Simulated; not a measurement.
Gas-phase electronic energies from the program, PBE0-D4/def2-TZVP geometries. CCSD(T)/CBS is the MP2 limit (def2-TZVPP, def2-QZVPP) plus CCSD(T) − MP2 in def2-TZVPP, frozen cores. This one scheme is used for every species. DFT in def2-TZVPP. B3LYP here is the variant with VWN-RPA as its local correlation; programs differ in this. def2 core potentials past Kr. For In outer-core shells are correlated without core-valence functions, which leaves a few kJ/mol of doubt a bond. One conformer a species, not always the lowest.

Consider the ligand exchange at the In–O bond: `C[O][In]([CH3])[F]` + CH₃NH₂ → `C[NH][In]([CH3])[F]` + CH₃OH.

`C[O][In]([CH3])[F]`:

```xyz
11

C     0.792   -2.073    0.949
O     0.864   -1.066   -0.033
In   -0.339    0.488   -0.047
C    -0.514    2.155   -1.339
F    -1.526    0.273    1.503
H     0.006   -1.900    1.693
H     1.750   -2.144    1.478
H     0.599   -3.042    0.472
H     0.450    2.655   -1.421
H    -1.256    2.839   -0.930
H    -0.826    1.815   -2.326
```

CH₃NH₂:

Z-matrix (Å, degrees):
```
C
N 1 1.453
H 1 1.092 2 109.4
H 1 1.100 2 115.4 3 -121.6
H 1 1.092 2 109.4 3 116.8
H 2 1.012 1 110.6 3 62.6
H 2 1.012 1 110.6 3 -179.3
```

`C[NH][In]([CH3])[F]`:

```xyz
12

C    -0.611   -1.859    0.953
N     0.543   -1.299    0.292
In    0.797    0.509   -0.502
C    -0.323    2.291   -0.762
F     2.636    0.511   -1.206
H    -0.405   -2.141    1.993
H    -1.427   -1.131    0.980
H    -0.999   -2.749    0.440
H     1.326   -1.930    0.238
H     0.312    3.029   -1.250
H    -0.651    2.673    0.205
H    -1.199    2.095   -1.380
```

CH₃OH:

```xyz
6

C     0.196    0.118    0.273
O    -0.062   -0.374   -1.022
H     1.275    0.255    0.353
H    -0.117   -0.583    1.056
H    -0.284    1.087    0.456
H    -1.008   -0.504   -1.116
```

```
             level  ΔE (kJ/mol)  difference from CCSD(T)/CBS
            PBE-D4         21.7                          3.3
         revPBE-D4         22.5                          4.1
         r2SCAN-D4         23.7                          5.3
          B3LYP-D4         21.8                          3.4
        r2SCANh-D4         21.9                          3.5
        r2SCAN0-D4         19.6                          1.2
           ωB97M-V         19.4                          1.0
            revPBE         23.6                          5.2
              BLYP         26.6                          8.2
              PBE0         18.7                          0.3
      MP2/def2-SVP         22.1                          3.7
     CCSD/def2-SVP         21.2                          2.8
CCSD(T)/def2-TZVPP         18.0                         -0.4
      HF/CBS(def2)         22.9                          4.5
     MP2/CBS(def2)         16.6                         -1.8
    CCSD/CBS(def2)         17.8                         -0.6
       CCSD(T)/CBS         18.4                            0
```

Largest T1 diagnostic among the species: 0.016.

From PBE to PBE0 (25 % exact exchange), in def2-TZVPP and without D4, ΔE moves by −3.8 kJ/mol. In def2-TZVPP, CCSD(T) changes the Hartree–Fock value by −4.2 kJ/mol (the triples alone add +0.6 kJ/mol) and MP2 changes it by −6.1 kJ/mol. Leaving LDA and LC-ωPBE aside and taking each functional with its dispersion term where it has one, the values, not all of them listed here, spread over 11.2 kJ/mol, from PBE-QIDH to B97M-V. LDA lies −6.5 kJ/mol from PBE without D4.

CCSD(T)/CBS has its own doubt, a few kJ/mol and more with outer-core shells, so smaller differences from it don't rank the levels.

Wall times of runs on species here (6 to 12 atoms): revPBE-D4/def2-TZVPP single point (4 runs), 0.85 to 4.3 s each on 2 to 4 threads; B3LYP-D4/def2-TZVPP single point (4 runs), 1.5 to 11 s each on 2 to 4 threads; r2SCANh-D4/def2-TZVPP single point (4 runs), 1.9 to 9.5 s each on 2 to 4 threads; B97M-V/def2-TZVPP single point (4 runs), 3.6 to 17 s each on 2 to 4 threads; MP2/def2-QZVPP single point (3 runs), 4.9 to 23 s each on 2 to 4 threads, plus one NVIDIA H100 GPU for one of the runs; CCSD(T)/def2-QZVPP single point, 87 s on 2 threads. The processor was Arm Neoverse V2 (where recorded). Some hosts and some GPUs were shared, so the times are rough. The program was a development build.
